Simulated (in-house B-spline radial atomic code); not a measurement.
A calculation on the protactinium ion Pa²⁹⁺: its settings, and results tabulated from the run. Method: scalar-relativistic (X2C) OLYP, spin-polarised, spherical fractional occupations, Fermi nucleus of rms radius 5.69952 fm. Calculated with an all-electron radial atomic-structure program (B-spline basis).

Command:
```bash
python run_scf.py task.json out
```
Settings (nuclear radius in fm, mass in u):
```
Z                91
configuration    [Kr] 4d10 4f14 5s2
hamiltonian      x2c
method           optx,lyp
spin_polarised   True
nucleus          fermi
rms_radius       5.69952
atomic_mass      231.03588
speed_of_light   137.035999084
```

Output (hartree, bohr):
```
 radial grid: 60 intervals, B-splines of order 8, outer radius 4.8822 bohr

 iter        energy (Eh)    residual
    1      -26655.403060    6.02e+00
    2      -26802.907212    3.08e+00
    3      -26852.316385    8.48e-01
    4      -26856.292139    2.24e-01
    5      -26856.465139    1.11e-01
    6      -26856.542357    5.69e-03
    7      -26856.542412    1.20e-04
    8      -26856.542412    3.01e-06
    9      -26856.542412    8.58e-08

 total energy                    -26856.54241
 kinetic                           32773.8653
 electron-nucleus                 -67330.1173
 Hartree                            8153.3903
 exchange-correlation               -453.6807

 orbital      occ     eigenvalue          <r>       <r^2>       <1/r>       r_max
 1s up      1.000     -4160.8617    0.0129438 0.000241698     138.495    0.007216
 1s down    1.000     -4160.8617    0.0129438 0.000241698     138.495    0.007216
 2s up      1.000      -799.1842    0.0572389  0.00395505     33.1018      0.0489
 2s down    1.000      -799.1842    0.0572389  0.00395505     33.1018      0.0489
 2p up      3.000      -676.8325    0.0532691  0.00349462     24.4212     0.04097
 2p down    3.000      -676.8325    0.0532691  0.00349462     24.4212     0.04097
 3s up      1.000      -222.7290     0.149403   0.0257029     11.7126       0.139
 3s down    1.000      -222.7290     0.149403   0.0257029     11.7126       0.139
 3p up      3.000      -188.4382     0.152767    0.027195     9.44819      0.1407
 3p down    3.000      -188.4382     0.152767    0.027195     9.44819      0.1407
 3d up      5.000      -156.0733     0.139754   0.0228333     8.56839      0.1151
 3d down    5.000      -156.0733     0.139754   0.0228333     8.56839      0.1151
 4s up      1.000       -77.1934     0.323277    0.118028     4.95509       0.309
 4s down    1.000       -77.1934     0.323277    0.118028     4.95509       0.309
 4p up      3.000       -65.7830     0.344936    0.135094     4.15847      0.3277
 4p down    3.000       -65.7830     0.344936    0.135094     4.15847      0.3277
 4d up      5.000       -53.5268     0.356777    0.146143     3.71758      0.3309
 4d down    5.000       -53.5268     0.356777    0.146143     3.71758      0.3309
 4f up      7.000       -40.8348     0.347558    0.139911     3.39074      0.2853
 4f down    7.000       -40.8348     0.347558    0.139911     3.39074      0.2853
 5s up      1.000       -36.2883     0.625651    0.436394     2.39017       0.616
 5s down    1.000       -36.2883     0.625651    0.436394     2.39017       0.616
```

Time taken, with all properties: 0.41 s on 1 thread of Arm Neoverse N1 (shared host).

One-electron X2C: radii and densities carry no picture-change correction, so inner-shell <1/r> comes out high (for 1s by about 2 % at Z = 33, 5 % at 54, 10 % at 75, 30 % at 118) and <r> low.
